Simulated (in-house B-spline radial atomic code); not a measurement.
## Ionising Bk⁴⁵⁺ with different functionals

Computed with a B-spline radial code for spherical atoms: scalar-relativistic (spin-free X2C) Hamiltonian, Fermi nucleus of rms radius 5.81532 fm, spin-polarised at highest spin, spherical fractional occupations for the functionals. The ionisation energy is the difference of two self-consistent energies, [Kr] 4d10 4f6 → [Kr] 4d10 4f5, without Breit or QED terms; ε is the level of the shell that loses the electron (its least bound occupied spin orbital). There is no spin-orbit coupling in this Hamiltonian.

Hybrids are left out here: with spherical fractional occupations of an open shell their exact exchange keeps a self-interaction that integer-occupation calculations don't have.

```json
{"method": "LDA PW92", "rung": "LDA", "ΔSCF (eV)": "2276.1", "-ε(4f) (eV)": "2237.1"}
{"method": "LDA exchange-only", "rung": "LDA", "ΔSCF (eV)": "?", "-ε(4f) (eV)": "?"}
{"method": "OLYP", "rung": "GGA", "ΔSCF (eV)": "2280.6", "-ε(4f) (eV)": "2241.7"}
{"method": "RPBE", "rung": "GGA", "ΔSCF (eV)": "2276.0", "-ε(4f) (eV)": "2237.0"}
{"method": "SCAN", "rung": "meta-GGA", "ΔSCF (eV)": "?", "-ε(4f) (eV)": "?"}
```

(1) What does SCAN give?

(2) What does LDA exchange-only give?

(3) How do they compare with the NIST value?

Answers

(1) ΔSCF 2277.9 eV, and -ε(4f) = 2239.3 eV.

(2) ΔSCF 2273.2 eV, and -ε(4f) = 2234.3 eV.

(3) NIST lists 2240 eV ± 110 (tabulated theory, ground level to ground level). Errors run from +33.2 to +40.6 eV; all lie within about twice that uncertainty, so the table can't rank the methods.

Run times: 5 timed runs behind this needed 0.18 to 0.31 s of wall time each (median 0.21 s), on one thread (processor not recorded).
